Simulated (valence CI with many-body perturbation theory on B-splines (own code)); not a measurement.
**Lr LXXIII: input, log and results**

Calculated by valence CI with perturbative core correlation (CI+MBPT): three valence electrons over a frozen Dirac-Fock core [Ar] 3d10, radial functions for each j: 11 s, 11 p, 10 d, 8 f, 5 g, 2 h, with the one-electron correlation potential Σ1 (screened to all orders), the two-electron term Σ2, the three-electron term Σ3, Breit, model QED; selected single and double excitations, second order for the rest, scaled by the run's own slope (own B-spline code, finite nucleus).

Command, and the settings that its task file holds:

```sh
python run_cv.py task.json out
```

```
atom Lr  Z=103  mass_number=266  rms_radius_fm=5.9465
core [Ar] 3d10
valence 4s2 4p1
avg = 1
basis = M
breit = 1
cap = 32000
capref = 2000
cscale = 1
de = 0.0
dress = 0
eps = 2e-08
extrap = 1
h = 0.27
hh = 1
l2 = 3
lcore = 6
maxit = 60
n2 = 5
natural = 1
nlev = 150
nno = [5, 5, 5, 4, 2, 1]
nroot = 36
nsp = [6, 6, 5, 4, 3, 1]
pt2 = 1
qed = 1
rpa = 1
s1 = 1
s2 = 1
s3 = 1
screen = 1
tol = 2e-05
whole = 1
```

Task: Roughly how long does this run take on one core of Intel(R) Xeon(R) 6975P-C (Granite Rapids), and how much memory?

Result: 72 s on 1 thread of Intel(R) Xeon(R) 6975P-C (Granite Rapids) (shared host), peak memory 0.83 GiB.

Log. The first blocks belong to the next ion, which gives the ionisation energy. Fields: 2J, parity (1 odd), roots, reference size, generating configurations, candidates as configurations/state functions, variational space P, stored matrix elements, Davidson steps; e2 is the range of second-order energies in hartree. The first line gives the box (bohr), its intervals, the orbitals and the steps of their self-consistent field. Window is the range of levels sought, series limit the energy at which the first omitted orbital would enter, core excitation an estimate of the first excitation out of the core, left out the lowest levels not solved, and shifts from estimates the range by which levels moved from their first estimate, all in cm⁻¹.

```
rmax 3.2 intervals 57 orbitals 83 references ['4s2 4p', '4s2 4d', '4s 4p2', '4s2 4f', '4s 4p 4d'] scf 2 t 1.1
2J=0 par=0 roots 2 ref 18 generators 2 cand 398/398 P 398/398 nnz 0 it 0
2J=0 par=0 roots 2 ref 18 generators 4 cand 18/18 P 410/410 nnz 0 it 0
   second order: generators 4 cand 6/6 e2 -0.00000 -0.00000
reference levels 1202, estimated 529, window 19226181 1/cm; series limit 36622810, core excitation 28403853
2J=1 par=1 roots 18 ref 72 generators 21 cand 8153/12618 P 4375/6400 nnz 4.4e+06 it 5
2J=1 par=1 roots 18 ref 72 generators 30 cand 7698/12155 P 7790/12016 nnz 1.4e+07 it 5
   second order: generators 45 cand 6805/10537 e2 -0.00002 -0.00000
2J=1 par=0 roots 14 ref 82 generators 21 cand 8072/12538 P 4362/6400 nnz 4.8e+06 it 5
2J=1 par=0 roots 14 ref 82 generators 29 cand 6653/10526 P 6498/9987 nnz 1.1e+07 it 5
   second order: generators 32 cand 5597/8730 e2 -0.00001 -0.00000
2J=3 par=1 roots 27 ref 122 generators 25 cand 10665/23871 P 3249/6399 nnz 5e+06 it 5
2J=3 par=1 roots 27 ref 122 generators 36 cand 9428/21584 P 9352/20784 nnz 4.2e+07 it 6
   second order: generators 52 cand 6693/14868 e2 -0.00003 -0.00000
2J=3 par=0 roots 23 ref 136 generators 24 cand 8109/18763 P 3179/6400 nnz 5.2e+06 it 5
2J=3 par=0 roots 23 ref 136 generators 29 cand 7043/16768 P 7965/17518 nnz 3.3e+07 it 7
   second order: generators 37 cand 5796/13601 e2 -0.00002 -0.00000
2J=5 par=0 roots 24 ref 150 generators 20 cand 8826/23645 P 2909/6480 nnz 5.4e+06 it 5
2J=5 par=0 roots 24 ref 150 generators 30 cand 7882/21795 P 8537/21708 nnz 4.9e+07 it 7
   second order: generators 36 cand 5047/15155 e2 -0.00002 -0.00000
2J=5 par=1 roots 27 ref 132 generators 19 cand 8995/24030 P 2893/6400 nnz 5.2e+06 it 6
2J=5 par=1 roots 27 ref 132 generators 30 cand 7905/21821 P 9166/23792 nnz 5.8e+07 it 8
   second order: generators 40 cand 4376/13035 e2 -0.00002 -0.00000
2J=7 par=1 roots 22 ref 112 generators 17 cand 8878/24591 P 2825/6399 nnz 5.2e+06 it 5
2J=7 par=1 roots 22 ref 112 generators 27 cand 7535/21803 P 8572/23136 nnz 5.7e+07 it 6
   second order: generators 33 cand 4630/15009 e2 -0.00002 -0.00000
2J=7 par=0 roots 18 ref 122 generators 15 cand 8819/24524 P 2832/6399 nnz 5.3e+06 it 5
2J=7 par=0 roots 18 ref 122 generators 24 cand 7465/21745 P 7864/20833 nnz 4.6e+07 it 7
   second order: generators 28 cand 3912/12490 e2 -0.00002 -0.00000
2J=9 par=0 roots 10 ref 84 generators 12 cand 7990/21635 P 3172/6398 nnz 5.3e+06 it 4
...
2J=11 par=1 roots 6 ref 37 generators 12 cand 5806/16920 P 5115/12199 nnz 2e+07 it 4
   second order: generators 21 cand 5054/15147 e2 -0.00002 -0.00001
2J=13 par=1 roots 2 ref 13 generators 4 cand 3479/8510 P 2204/4364 nnz 2.9e+06 it 4
2J=13 par=1 roots 2 ref 13 generators 4 cand 2644/6658 P 2990/6392 nnz 6.4e+06 it 4
   second order: generators 10 cand 4937/13119 e2 -0.00002 -0.00001
2J=13 par=0 roots 1 ref 18 generators 4 cand 4049/9796 P 2140/4350 nnz 3.4e+06 it 4
2J=13 par=0 roots 1 ref 18 generators 5 cand 3325/7964 P 2596/5606 nnz 6e+06 it 4
   second order: generators 9 cand 4241/10925 e2 -0.00002 -0.00002
left out: unestimated 27868556, estimated 20215020, shifts from estimates -10 to 23
operators 2.2
```

The Davidson iterations converged.

The last digits are not significant, and no measured levels were compared; by estimate large intervals hold to a few tenths of a per cent, small ones and those within an open d or f shell to about a per cent.

| Item | Value |
| --- | --- |
| Valence energy | -687.5604 hartree |
| Ionisation energy | 6027.5 eV (NIST: 6030 ± 70 eV (theoretical)) |
| Reference configurations for the orbitals | 4s2 4p, 4s2 4d, 4s 4p2, 4s2 4f, 4s 4p 4d |
| Radial orbitals | 83 |
| Box radius | 3.178 bohr |
| Largest variational space | 23792 |
| Lowest levels | (4s^2 4p1/2) J=1/2 0.0, (4s 4p1/2^2) J=1/2 182.9, (4s^2 4p3/2) J=3/2 591.7, (4s 4p1/2 4p3/2) J=3/2 [a] 751.1, (4s 4p1/2 4p3/2) J=5/2 765.5, (4s 4p1/2 4p3/2) J=3/2 [b] 783.5, (4s 4p1/2 4p3/2) J=1/2 786.4, (4s^2 4d3/2) J=3/2 863.6, (4p1/2^2 4p3/2) J=3/2 965.3, (4s^2 4d5/2) J=5/2 974.9, (4s 4p1/2 4d3/2) J=3/2 [a] 1009.1, (4s 4p1/2 4d3/2) J=5/2 1023.0, (4s 4p1/2 4d3/2) J=1/2 1043.8, (4s 4p1/2 4d3/2) J=3/2 [b] 1048.2 eV |

Levels are named by their leading jj configuration (3d3/2^4 stands for four electrons in 3d with j = 3/2), which in mixed levels can hold well under half, so a name can repeat and another be missing. Letters in brackets count levels of one name in rising energy.
